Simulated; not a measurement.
# Redistribution: C3H5F3O + C3H6F2O → C2H2F4O + C4H9FO

Gas-phase species: C3H5F3O `CCOC(F)(F)F`, singlet; C3H6F2O `FCCOCF`, singlet; C2H2F4O `FCOC(F)(F)F`, singlet; C4H9FO `CCCOCF`, singlet. The partners trade CH3 for F; both sit on C, so the bond types are kept.

Shapes, held fixed at every level: PBE0-D4/def2-TZVP. Flexible molecules stand in one conformer, not always the lowest. Programs: an electronic-structure code. The zero-point and thermal change to 298 K, harmonic and unscaled (PBE0-D4/def2-TZVP), is +0.6 kJ/mol.

```tsv
level	kind	ΔH(298 K) (kJ/mol)	less CCSD(T)/CBS estimate
SPW92/def2-TZVPP	LDA	-8.0	-2.6
r2SCAN-D4/def2-TZVPP	meta-GGA	-6.4	-1.0
B3LYP-D4/def2-TZVPP	global hybrid	-3.5	+1.9
r2SCAN0-D4/def2-TZVPP	global hybrid	-7.0	-1.6
MP2/def2-SVP	perturbation theory	-13.4	-8.0
CCSD(T)/def2-TZVPP	coupled cluster or CI	-7.8	-2.4
CCSD(T)/CBS estimate	coupled cluster or CI	-5.4	0.0
```

The highest level, CCSD(T)/CBS estimate, gives ΔH(298 K) = -5.4 kJ/mol; the levels span -13.4 to -3.5. The column of differences is taken from that level and isn't an error. No measured value is set beside it here. The CBS estimate extrapolates MP2 from def2-TZVPP and def2-QZVPP and adds CCSD(T) − MP2 in the triple-zeta set, cores frozen.

Run times: 32 timed runs behind this (inputs of 9 to 15 atoms) took 1.1 s to 23 min of wall time each (median 6.5 s), on 2 to 4 threads of various Arm Neoverse and Intel Xeon processors (where recorded), plus one NVIDIA H100 GPU for 8 of the runs. Some hosts and some GPUs were shared with other jobs. The program was a development build.
